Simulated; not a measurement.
Excited configurations of the neptunium ion Np2+: one electron is placed in a higher orbital outside [Rn] 5f4. The ground configuration is [Rn] 5f5. All-electron calculation, scalar-relativistic Kohn-Sham, PBE, spin-polarised, spherical densities, point nucleus; open shells are filled with parallel spins first (spin-orbit coupling, left out, can overturn this in heavy ions). Program: a radial shooting solver on a logarithmic mesh with Libxc functionals. Excitation = E - E(ground); binding = E(ion) - E, where the ion is the core of charge +3; n* = 3/sqrt(2 binding) in atomic units, and the quantum defect is n - n*.

| outer orbital | excitation (eV) | binding (eV) | quantum defect | eigenvalue (eV) | <r> (bohr) |
|---|---|---|---|---|---|
| 6f | 13.598 | 7.924 | 2.069 | -6.376 | 5.898 |
| 7s | 2.080 | 19.443 | 4.490 | -16.442 | 3.388 |
| 7p | 7.332 | 14.191 | 4.062 | -11.947 | 4.280 |
| 7d | 12.297 | 9.226 | 3.357 | -7.793 | 6.050 |
| 7f | 16.219 | 5.304 | 2.195 | -4.426 | 10.05 |

The Delta-SCF ionisation energy is 21.522 eV (NIST Atomic Spectra Database: 19.7 eV, semi-empirical). Self-interaction in the functional shifts the binding energies and quantum defects, so they are the method's values and not measured ones. Open shells are spherical and high-spin; term and fine-structure splittings are not resolved. Spin-orbit splitting is averaged out at the scalar-relativistic level.

Run times: 7 timed runs behind this took 0.35 to 0.41 s of wall time each (median 0.37 s), on one thread (processor not recorded).
